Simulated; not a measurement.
Reactions of CH$_{8}$BNOSi (`N[SiH2]CBO`).

Program: an electronic-structure code. Geometries: PBE0-D4/def2-TZVP. ΔE: electronic, gas phase. CCSD(T)/CBS adds triple-zeta CCSD(T) − MP2 to the extrapolated MP2 energy (def2 sets, frozen cores). This one scheme is used for every species. DFT in def2-TZVPP. def2 core potentials past Kr. For Ga, Ge, Te outer-core shells are correlated without core-valence functions, which leaves a few kJ/mol of doubt a bond. Scalar relativity is left out up to krypton. Each species was taken in one conformer, which may not be the lowest. Close contacts that the SMILES don't draw, and that count in the energies: S···Al 2.50 Å in `N[SiH2][AlH][SiH2]S`.

| reaction | ωB97M-V (kJ/mol) | CCSD(T)/CBS(def2) (kJ/mol) |
| --- | --- | --- |
| `N[SiH2]CBO` → `NCBO` + `[SiH2]` | 362 | 367 |
| `N[SiH2]CBO` + H₂Te → `OB[TeH]` + `C[SiH2]N` | -26 | -34 |
| `N[SiH2]CBO` → `CB(N)[SiH2]O` | 4 | 0 |
| `N[SiH2]CBO` + `B[CH2][GaH2]` → `N[SiH2][GaH2]` + `BCCBO` | 92 | 92 |
| `N[SiH2]CBO` + `[NH2][AlH][SiH2]S` → `N[SiH2][AlH][SiH2]S` + `NCBO` | 172 | 175 |
| `N[SiH2]CBO` + `[NH2][Ge][SH]` → `N[SiH2]CBS` + `[NH2][Ge][OH]` | 60 | 59 |
| `N[SiH2]CBO` + `Clc1ccc2ccccc2c1` → `N[SiH2]CBCl` + `Oc1ccc2ccccc2c1` | 41 | 45 |

Largest T1 diagnostic: 0.014, for `[SiH2]`.

Wall times of runs on species here: PBE0-D4/def2-TZVP vibrational analysis (11 runs), 0.9 s to 3.9 min each. They ran on 2 to 4 threads of various Arm Neoverse and Intel Xeon processors (where recorded). Some shared hosts; development build.
